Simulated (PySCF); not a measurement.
CH3Li, charge +1, doublet, at a GFN2-xTB geometry (such geometries of metal compounds can be far from the true shape) (a state made from the parent by changing its charge; the spin is typed, not shown lowest); HF/def2-SVP (PySCF).

Starting point, a job that works:

Input for PySCF:
```python
from pyscf import gto, scf

mol = gto.M(
    atom='''
Li   -1.194380   -0.710977   -1.047513
C     0.349928    0.208301    0.306899
H     0.764664   -0.671145    0.781027
H    -0.266656    0.842739    0.929427
H     0.985565    0.711531   -0.409308
''',
    basis='def2-svp',
    charge=1,
    spin=1,
    verbose=4,
)

mf = scf.UHF(mol)
mf.kernel()
mf.analyze()
```

It converges to -46.78476 Eh.

Edit:
```diff
 mf = scf.UHF(mol)
+mf.max_cycle = 2
 mf.kernel()
```

Question: What happens when this is run?

Answer: max_cycle is too small for the SCF. The run doesn't converge: `SCF not converged.`.

Edit:
```diff
     atom='''
-Li   -1.194380   -0.710977   -1.047513
-C     0.349928    0.208301    0.306899
-H     0.764664   -0.671145    0.781027
-H    -0.266656    0.842739    0.929427
-H     0.985565    0.711531   -0.409308
+Li   -1.19438020   -0.71097745   -1.04751341
+C     0.34992791    0.20830122    0.30689908
+Hh     0.76466404   -0.67114483    0.78102667
+H    -0.26665636    0.84273862    0.92942732
+H     0.98556544    0.71153123   -0.40930822
 ''',
```

Question: What happens when this is run?

Answer: The element symbol of atom 3 was typed as Hh. The program stops before any SCF cycle: `RuntimeError: Unsupported atom symbol HH`.

Edit:
```diff
     basis='def2-svp',
-    charge=1,
+    charge=2,
     spin=1,
```

Question: What does the program do after this edit?

Answer: The charge was typed as 2. The program stops before any SCF cycle: `RuntimeError: Electron number 10 and spin 1 are not consistent`.

Edit:
```diff
     atom='''
-Li   -1.194380   -0.710977   -1.047513
-C     0.349928    0.208301    0.306899
-H     0.764664   -0.671145    0.781027
-H    -0.266656    0.842739    0.929427
-H     0.985565    0.711531   -0.409308
+Li   -1.19438020   -0.71097745   -1.04751341
+C     0.34992791    0.20830122    0.30689908
+H     0.76466404   -0.67114483    0.78102667
+H    -0.26665636    0.84273862    0.92942732
+H     0.54061917    0.35927022    0.09203689
 ''',
```

Question: What does the program do after this edit?

Answer: Atom 5 was placed far too close to atom 2. The run ends without an error, but with the wrong result: -43.79787 Eh against -46.78476 Eh for the correct input (2.99 Eh). Signs: nuclear repulsion 22.88 Eh in place of 15.68 Eh.
